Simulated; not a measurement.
Values are calculated unless marked as measured or tabulated.
The radium ion Ra2+, 86 electrons, occupied as [Rn].

Code: a radial shooting solver on a logarithmic mesh with Libxc functionals. Model: scalar-relativistic Kohn-Sham, PBE, spin-unpolarised, spherical densities, finite nucleus; Fermi nuclear charge, rms radius 5.7211 fm; hard spherical wall at 8 bohr.

Energy parts (eV):
part                       energy
total                  -679260.86
kinetic                 784426.30
electron-nucleus      -1706575.00
Hartree                 254747.36
exchange-correlation    -11859.53

Orbitals (lengths in bohr, moments of r in powers of bohr; r(max) is where P^2 peaks):
orbital,occ.,eigenvalue (eV),<1/r>,r(max)
1s,2,-104132.6,113.5,0.008785
2s,2,-19149.77,26.72,0.05166
2p,6,-16146.39,22.83,0.04364
3s,2,-4759.846,9.882,0.1459
3p,6,-3915.592,8.773,0.1476
3d,10,-3130.362,8.181,0.1204
4s,2,-1177.123,4.293,0.3260
4p,6,-900.7308,3.815,0.3463
4d,10,-604.8169,3.443,0.3502
4f,14,-284.9988,3.087,0.3080
5s,2,-254.5940,1.891,0.6889
5p,6,-172.0596,1.634,0.7652
5d,10,-81.6093,1.322,0.8809
5f,0,-8.2194,0.6107,1.438
6s,2,-47.1920,0.7806,1.518
6p,6,-28.6630,0.6208,1.828
6d,0,-11.6372,0.3988,2.666
7s,0,-12.4764,0.3289,3.606

The highest occupied level is 6p at -28.663 eV. The density falls to 0.001 e/bohr^3 at r = 3.92 bohr. The pressure on the wall is 0.00123 GPa. The electron density at the nucleus is 4.848e+06 e/bohr^3 (large components only). Summed over all electrons, <r^2> = 57.79 bohr^2, which gives a Langevin (diamagnetic) susceptibility term of -45.8 x 10^-6 cm^3/mol.

Timing: the calculation behind this took 0.15 s on one thread of Arm Neoverse V2. The host was shared, so the time is rough.
